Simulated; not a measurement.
Results of a calculation; reference values are marked as such.
Ti8+, configuration [Ne] 3s2 3p2. Level of theory: non-relativistic Kohn-Sham, B86b exchange with PBE correlation, spin-unpolarised, spherical densities, point nucleus (a radial shooting solver on a logarithmic mesh with Libxc functionals).

Normalised radial functions P(r) = r R(r), r in bohr:

```
   r/bohr * 3s (the largest magnitude, 1.19, reaches the edge; | marks zero)
 0.005701                             |  *
  0.00719                             |  *
 0.008995                             |   *
  0.01134                             |    *
  0.01419                             |     *
   0.0179                             |      *
  0.02239                             |      *
  0.02824                             |       *
  0.03533                             |       *
  0.04455                             |       *
  0.05574                             |      *
  0.07029                             |   *
  0.08794                             |*
   0.1109                         *   |
   0.1387                    *        |
    0.175                *            |
   0.2189              *              |
   0.2761                *            |
   0.3454                       *     |
   0.4356                             |    *
   0.5449                             |               *
   0.6872                             |                        *
   0.8597                             |                          *
    1.084                             |                     *
    1.356                             |             *
    1.711                             |     *
     2.14                             | *
    2.699                             *
```

3s: eigenvalue -203.25 eV, 2 radial nodes at r = 0.0923, 0.398 bohr, <r> = 0.903 bohr, 90 % of the charge inside 1.32 bohr.

The calculation behind this took 0.07 s on one thread (processor not recorded).
